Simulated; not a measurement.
Energy profile

The step: SiH₂F₂ ([F][SiH2][F]) + CH₄ → CH₄F₂Si ([CH3][SiH]([F])[F]) + H₂; bonds formed: Si1–C7, H2–H6; bonds broken: Si1–H2, H6–C7 (atoms numbered as in the saddle structure below).

```xyz
10
angstrom
Si -0.1132 -0.8235 -0.5037
H 1.2604 -0.9996 0.4136
F 0.8179 -1.0164 -1.7851
F -0.7031 -2.0766 0.2889
H -1.3473 -0.3630 -1.1734
H 0.7730 -0.0152 0.5603
C -0.0974 1.0663 0.4738
H 0.6003 1.4959 1.2053
H -1.0876 1.0247 0.9293
H -0.1031 1.7074 -0.4088
```

Electronic energies by CCSD(T) at an estimated basis limit (MP2 extrapolated from triple and quadruple zeta, plus CCSD(T) − MP2 in triple zeta), on PBE0-D4/def2-TZVP structures; CH$_{6}$F$_{2}$Si, closed shell; no counterpoise correction. Computed with an electronic-structure code (basis: def2-TZVPP and def2-QZVPP); correlated methods freeze the cores. Extrapolation: Hartree–Fock as exp(−7.88 √X), correlation as X^−2.97.

Give the profile in kJ/mol, counted from the separated reactants. (An estimate is asked for; the value comes from the calculation.)

The calculation gives:
| point | kJ/mol |
| --- | --- |
| separated: SiH$_{2}$F$_{2}$ (linked as [F][SiH2][F]; Si1, H2, F3, F4, H5; singlet) + CH$_{4}$ (H6, C7, H8, H9, H10; singlet) | 0.0 |
| start structure | -2.9 |
| saddle | 306.7 |
| end structure | 8.2 |
| separated: CH$_{4}$F$_{2}$Si (linked as [CH3][SiH]([F])[F]; Si1, F3, F4, H5, C7, H8, H9, H10; singlet) + H$_{2}$ (H2, H6; singlet) | 10.5 |

The T1 diagnostic stays at or below 0.013.

For scale, one of the runs: CCSD(T)/def2-TZVPP, 219 basis functions (an equivalent command: `dft run in.yaml --threads 4`). Hardware: 4 CPU threads, shared host. Wall time 60 s; peak host memory 3.4 GiB.
